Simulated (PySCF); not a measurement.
ZrF4(dth), C₄H₁₀F₄S₂Zr (singlet state).
Geometry (PBE0-D3(BJ)/def2-SVP, Å), atoms numbered from 1 in this order:
```xyz
21
C4H10F4S2Zr angstrom
Zr    -1.5929   -1.6030    0.0213
F     -1.1434   -1.1404    1.8607
F     -1.1498   -1.1774   -1.8283
S      1.2554   -1.2709    0.1134
C      1.8098   -1.4035   -1.5966
C      1.3885    0.5119    0.4134
C      0.4837    1.3998   -0.4219
S     -1.2953    1.2437   -0.1101
C     -1.4265    1.8130    1.5955
H      2.8116   -0.9652   -1.7064
H      1.8631   -2.4797   -1.8104
H      1.0806   -0.9521   -2.2815
H      2.4413    0.7968    0.2540
H      1.1845    0.6258    1.4885
H      0.5933    1.1905   -1.4965
H      0.7548    2.4572   -0.2705
H     -0.9528    1.1017    2.2839
H     -2.5020    1.8432    1.8171
H     -1.0111    2.8259    1.6906
F     -3.4824   -1.3086    0.0468
F     -1.2972   -3.4927    0.0077
```

The calculation used TDDFT CAM-B3LYP/def2-SVPD, vertical, gas phase, core orbitals frozen in the response, def2 core potentials past Kr (PySCF). Spin–orbit coupling is left out.

Transition dipole moments from the ground state, in atomic units and in the frame of the coordinates above (overall signs are arbitrary), for the states with f of 0.002 or more among the lowest 8:

```
state  E (eV)      μx      μy      μz
   S1   6.204   0.346  -0.323  -0.005
   S2   6.265   0.136   0.170  -0.002
   S3   6.723   0.451  -0.394   0.005
   S4   6.732   0.072   0.210  -0.003
   S5   7.150   0.080   0.100  -0.018
   S6   7.172  -0.160   0.148  -0.308
   S8   7.231   0.072  -0.069  -0.171
```

(1) What oscillator strength does each state have?

(2) Which bond between heavy atoms lies closest to the direction of the S3 transition dipole?

(3) What angle do the transition dipoles of S1 and S6 make?

(4) What peak molar absorption coefficient would the strongest computed level give as a lone Gaussian band 0.5 eV wide at half height?

## Answers

(1) f = (2/3) ΔE |μ|² with ΔE in hartree (27.2114 eV).

| state | \|μ\|² (au) | \|μ\| (D) | f |
| --- | --- | --- | --- |
| S1 | 0.224 | 1.20 | 0.034 |
| S2 | 0.047 | 0.55 | 0.007 |
| S3 | 0.359 | 1.52 | 0.059 |
| S4 | 0.049 | 0.56 | 0.008 |
| S5 | 0.017 | 0.33 | 0.003 |
| S6 | 0.143 | 0.96 | 0.025 |
| S8 | 0.039 | 0.50 | 0.007 |

(2) Zr1–F20 and C6–C7, at 32° from it; next Zr1–F21 at 40°.

(3) |cos θ| = |μa·μb| / (|μa| |μb|) = 0.57, so θ ≈ 55° (taken between 0 and 90°, since the signs are arbitrary).

(4) ε(max) = 2.175×10⁸ f / FWHM, with the width in cm⁻¹. S3: 2.175×10⁸ × 0.0591 / 4033 ≈ 3200 L mol⁻¹ cm⁻¹.

The run took 1.7 min wall, 3.6 min CPU (grids of density and orbitals included) on 2 threads, Intel Xeon 6975P-C (x86_64) (shared host), and the process peaked at 2.8 GiB of memory.
